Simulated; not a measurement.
2-methyl-1,3,2-diazaborolidine (C₃H₉BN₂), SMILES CB1NCCN1.

Coordinates come from a B3LYP-D3(BJ)/def2-SVP optimisation. One conformer was computed; it need not be the lowest.

Two levels are set side by side: PBE/def2-SVPD and PBE0/def2-SVPD. Energy differences of separate SCF runs at the same geometry; the states with an electron removed or added have multiplicity 2 and 2. Differences are taken from unrounded values.

```
quantity                            PBE
---------------------------------  ----
vertical ionisation energy (eV)    7.86
vertical singlet–triplet gap (eV)  4.83
```

### Question
These are the PBE values. What does PBE0 give? (An estimate is asked for; the answer gives what the named calculation found.)

### Answer

| quantity | PBE0 | PBE minus PBE0 |
|---|---|---|
| vertical ionisation energy (eV) | 8.08 | -0.23 |
| vertical singlet–triplet gap (eV) | 5.26 | -0.43 |
